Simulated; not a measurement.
The same ligand exchange along the group B, Al, In.

Program: an electronic-structure code. Geometries: PBE0-D4/def2-TZVP. ΔE: electronic, gas phase. CCSD(T)/CBS is the MP2 limit (def2-TZVPP, def2-QZVPP) plus CCSD(T) − MP2 in def2-TZVPP, frozen cores. Functionals use def2-TZVPP. B3LYP here is the variant with VWN-RPA as its local correlation; programs differ in this. def2 core potentials past Kr. For In outer-core shells are correlated without core-valence functions, which leaves a few kJ/mol of doubt a bond. One conformer a species, not always the lowest.

```json
{"reaction": "`CB([SiH3])Cl` + `C=C=C(N)F` → `C=C=C(F)N[SiH3]` + `CBCl`", "B3LYP-D4 (kJ/mol)": "-69", "CCSD(T)/CBS(def2) (kJ/mol)": "-70"}
{"reaction": "`[CH3][Al]([SiH3])[Cl]` + `C=C=C(N)F` → `C=C=C(F)N[SiH3]` + `[CH3][AlH][Cl]`", "B3LYP-D4 (kJ/mol)": "-42", "CCSD(T)/CBS(def2) (kJ/mol)": "-43"}
{"reaction": "`[CH3][In]([SiH3])[Cl]` + `C=C=C(N)F` → `C=C=C(F)N[SiH3]` + `[CH3][InH][Cl]`", "B3LYP-D4 (kJ/mol)": "-14", "CCSD(T)/CBS(def2) (kJ/mol)": "-14"}
```

Largest T1 diagnostic: 0.013, for `C=C=C(F)N[SiH3]`.

Wall-clock times of runs on species here (7 to 12 atoms): PBE0-D4/def2-TZVPP single point (8 runs), 1.9 to 6.5 s each; CCSD(T)/def2-TZVPP single point (8 runs), 13 s to 5.9 min each. They ran on 2 to 4 threads of Arm Neoverse V1 (where recorded). Some hosts were shared, and the program was a development build.
